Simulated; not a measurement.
Values are calculated unless marked as measured or tabulated.
Mc, configuration [Rn] 5f14 6d10 7s1.5 7p3 7d0.5 (fractional occupations, a model configuration). Level of theory: Dirac Kohn-Sham, BLYP, spin-unpolarised, spherical densities, finite nucleus; open shells fill j = l - 1/2 first; Fermi nuclear charge, rms radius 6.1 fm (estimated from 0.836 A^(1/3) + 0.57 fm) (a radial shooting solver on a logarithmic mesh with Libxc functionals).

Unscreened Slater integrals over Kohn-Sham orbitals (hartree). Large and small components are both included. Empty in this configuration: 7d5/2.

| integral | value |
|---|---|
| F0(7d3/2,7d3/2) | 0.069805 |
| F2(7d3/2,7d3/2) | 0.033195 |
| F0(7d3/2,7p3/2) | 0.095467 |
| F2(7d3/2,7p3/2) | 0.020481 |
| G1(7d3/2,7p3/2) | 0.014314 |
| G3(7d3/2,7p3/2) | 0.0084917 |
| F0(7d3/2,7p1/2) | 0.096608 |
| G1(7d3/2,7p1/2) | 0.0046502 |
| F0(7d3/2,7s1/2) | 0.096914 |
| G2(7d3/2,7s1/2) | 0.0014762 |
| F0(7d3/2,7d5/2) | 0.068031 |
| F2(7d3/2,7d5/2) | 0.032608 |
| G2(7d3/2,7d5/2) | 0.032570 |
| G4(7d3/2,7d5/2) | 0.020553 |
| F0(7p3/2,7p3/2) | 0.25860 |
| F2(7p3/2,7p3/2) | 0.13809 |
| F0(7p3/2,7p1/2) | 0.29570 |
| G2(7p3/2,7p1/2) | 0.12626 |
| F0(7p3/2,7s1/2) | 0.30952 |
| G1(7p3/2,7s1/2) | 0.12120 |
| F0(7p3/2,7d5/2) | 0.089996 |
| F2(7p3/2,7d5/2) | 0.017336 |
| G1(7p3/2,7d5/2) | 0.010569 |
| G3(7p3/2,7d5/2) | 0.0063310 |
| F0(7p1/2,7p1/2) | 0.36361 |
| F0(7p1/2,7s1/2) | 0.39435 |
| G1(7p1/2,7s1/2) | 0.26224 |
| F0(7p1/2,7d5/2) | 0.090824 |
| G3(7p1/2,7d5/2) | 0.0019631 |
| F0(7s1/2,7s1/2) | 0.43635 |
| F0(7s1/2,7d5/2) | 0.091054 |
| G2(7s1/2,7d5/2) | 0.00087238 |
| F0(7d5/2,7d5/2) | 0.066429 |
| F2(7d5/2,7d5/2) | 0.032205 |
| F4(7d5/2,7d5/2) | 0.020389 |

Timing: the run behind this took 0.16 s on one thread (processor not recorded).
